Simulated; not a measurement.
Values are calculated unless marked as measured or tabulated.
All-electron atom: Cm69+ in [Ar] 3d9. Code: a radial shooting solver on a logarithmic mesh with Libxc functionals. Model: Dirac Kohn-Sham, exchange-only PBE, spin-unpolarised, spherical densities, finite nucleus; open shells fill j = l - 1/2 first; Fermi nuclear charge, rms radius 5.8153 fm.

Radial electron density D(r) = 4 pi r^2 rho(r):

r (bohr)   D(r) (e/bohr)
0.000803           21.66
0.0008982          25.02
0.0009966          28.53
0.001115           32.79
0.001237           37.21
0.001384           42.50
0.001535           47.93
0.001717           54.36
0.001905           60.86
0.002131           68.42
0.002365           75.93
0.002645           84.46
0.002935           92.70
0.003283           101.8
0.003642           110.2
0.004074           119.2
0.004521           127.0
0.005056           134.7
0.00561            140.8
0.006275           146.0
0.006963           149.3
0.007788           151.0
0.008642           150.8
0.009666           148.7
0.01073            145.4
0.012              140.8
0.01331            136.3
0.01489            132.2
0.01652            130.0
0.01848            130.1
0.0205             133.3
0.02293            140.0
0.02545            148.8
0.02846            159.7
0.03158            169.4
0.03533            177.1
0.0392             179.9
0.04384            176.9
0.04865            168.9
0.05441            156.4
0.06038            144.2
0.06753            134.2
0.07494            130.3
0.08382            132.8
0.093              139.5
0.104              146.8
0.1154             148.8
0.1291             141.8
0.1433             125.5
0.1602             100.0
0.1778             73.30
0.1989             46.62
0.2207             27.17
0.2468             13.19
0.2739             5.844
0.3063             2.050
0.3399            0.6508
0.3802            0.1535
0.4218           0.03239
0.4718          0.004698

D(r) has 3 maxima, at r = 0.00811, 0.0392, 0.113 bohr, and minima at 0.0173, 0.0761 bohr, inside which lie 2.11, 11.16 electrons.

The calculation behind this took 0.06 s of wall time on one thread (processor not recorded).
